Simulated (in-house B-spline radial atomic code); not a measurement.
## Response and correlation of Ts5+

Closed shell [Rn] 5f14 6d10 7s2. Computed with a B-spline radial code for spherical atoms: Dirac-Hartree-Fock, relativistic RPA (time-dependent Dirac-Hartree-Fock) for the response and second-order many-body perturbation theory for correlation, no-pair Dirac-Coulomb Hamiltonian, finite nucleus.

The configuration is carried over from the isoelectronic series.

Command:
```bash
python run_mb.py task.json out
```
Settings (nuclear radius in fm, box in bohr, cutoff in hartree):
```
basis_form          2
Z                   117
core_configuration  [Rn] 5f14 6d10 7s2
rms_radius          6.1289
mass_number         294
speed_of_light      137.036
box_radius          10.732
lmax                7
intervals           61
virtual_cutoff      342225.0
```

Time taken, with all properties: 26 s on 1 thread of Intel(R) Xeon(R) 6975P-C (shared host).

```csv
"multipole (bohr³, bohr⁵, bohr⁷)",uncoupled,coupled RPA
dipole,8.1744,6.375
quadrupole,9.7171,10.956
octupole,56.16,?
```

Task: What is the coupled octupole polarisability?

Result: 69.98 atomic units, +25 % against the uncoupled value.

Task: Which subshells carry the dipole polarisability?

Result: 7s1/2 58.2 %, 6d5/2 24.8 %, 6d3/2 17.0 %.

Task: What does the dipole shielding factor come to?

Result: The dipole shielding factor is 0.933, against the exact N/Z = 112/117 = 0.957 of the non-relativistic theorem.

Dipole polarisability at imaginary frequency:

```
u (Eh)  α(iu) (bohr³)
     0          6.375
 0.294          5.833
 0.735          4.572
  1.47           3.05
   2.2           2.14
  2.94          1.569
  4.41         0.9543
  5.88         0.6493
  7.35         0.4748
  10.3         0.2886
  14.7         0.1647
    22        0.08369
  29.4        0.05036
  44.1        0.02426
  73.5       0.009434
   147       0.002527
```

Task: What dispersion coefficients follow for two such ions (the dispersion part alone)?

Result: C6 = (3/π)∫α(iu)²du = 43.31 hartree·bohr⁶ and C8 = 452.4 hartree·bohr⁸.

Lowest J = 1 odd-parity excitations:

```csv
energy (eV),oscillator strength,leading channel,weight
11.462,0.168,7s1/2 → p1/2,0.977
25.924,0.357,7s1/2 → p3/2,0.659
26.829,1.36,6d3/2 → p1/2,0.636
33.772,1.05,6d5/2 → p3/2,0.953
39.667,0.137,6d3/2 → p3/2,0.976
44.261,0.0982,7s1/2 → p1/2,0.979
46.903,0.0188,6d5/2 → f5/2,0.82
48.473,0.0479,7s1/2 → p3/2,0.942
```

For an outer ns² shell RPA puts the lowest triplet far too low, and second order misses the ns²-np² near-degeneracy.

Second-order correlation energy by the highest angular momentum of the excited pair (hartree): s -0.07202, p -0.4719, d -0.9784, f -2.11, g -3.066, h -1.047, i -0.4826, k -0.242.

Task: What is the second-order correlation energy at the partial-wave limit?

Result: The listed waves sum to -8.4693 hartree; extrapolating the increments as (l + 1/2)⁻⁴ gives -8.964 hartree, -2.18 eV per electron.
